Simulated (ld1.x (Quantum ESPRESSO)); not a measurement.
## Configuration tests for Pu (Z = 94) (ultrasoft)

```
Element                 : Pu (Z = 94)
Generator               : ld1.x (Quantum ESPRESSO) 7.5
Type                    : ultrasoft
Functional              : revPBE
Relativity              : scalar-relativistic
Frozen core             : [Xe] 4f14 5d10
Valence charge          : 16
Reference configuration : 5f6 6s2 6p6 6d0 7s1 7p0 (charge +1)
Partial waves           : 6s (bound): rcut 1.95, rcutus 2.60 bohr; 7s (bound): rcut 1.95, rcutus 2.60 bohr; 6p (bound): rcut 2.70, rcutus 3.70 bohr; 7p (bound, empty): rcut 2.70, rcutus 3.70 bohr; 6d (bound, empty): rcut 2.45, rcutus 4.60 bohr; 6d channel at 0.95 Ry: rcut 2.45, rcutus 4.60 bohr; 5f (bound): rcut 1.30, rcutus 1.45 bohr; 5f channel at 4.2 Ry: rcut 1.30, rcutus 1.45 bohr
Local potential         : all-electron potential smoothed inside 2.75 bohr (lloc = -2)
Core correction         : Bessel-smoothed model core inside 0.80 bohr
Augmentation charge     : PSQ, inside the norm-conserving radii
```

Energies are relative to the spin-unpolarised reference configuration 5f6 6s2 6p6 6d0 7s1 7p0; without spin polarisation the order of configurations can differ from experiment.

```csv
valence configuration,charge,ΔE all-electron (eV),error AE − PS (meV)
5f6 6s2 6p6 6d0 7s2 7p0,0,-6.229,+4.9
5f6 6s2 6p6 6d0 7s0 7p0,+2,11.586,-9.2
5f6 6s2 6p6 6d1 7s0 7p0,+1,2.164,-25
5f5 6s2 6p6 6d1 7s2 7p0,0,-4.375,-98
5f7 6s2 6p6 6d0 7s0 7p0,+1,2.018,-58
5f6 6s2 6p6 6d0 7s1.5 7p0,+0.5,-3.741,+3.0
```

Task: What are ΔE and the potential's error for 5f5 6s2 6p6 6d0 7s0 7p0?

Result: ΔE = 33.189 eV all-electron; the error (AE − PS) is -51 meV.

Levels in the configuration 5f6 6s2 6p6 6d0 7s1.5 7p0:

```csv
level,all-electron (eV),pseudo (eV)
5f,-4.862,-4.867
6s,-51.933,-51.934
6p,-25.319,-25.326
7s,-6.209,-6.207
```

These tests converged, but a pseudo level misses the all-electron one widely, so the file describes the atom poorly there or has found another state: 5f5 6s2 6p6 6d0 7s0 7p0: empty 7p by 8.7 eV (a node warning on the way).

Cost: the calculation behind this took 3.3 s of wall time on one thread (processor not recorded).
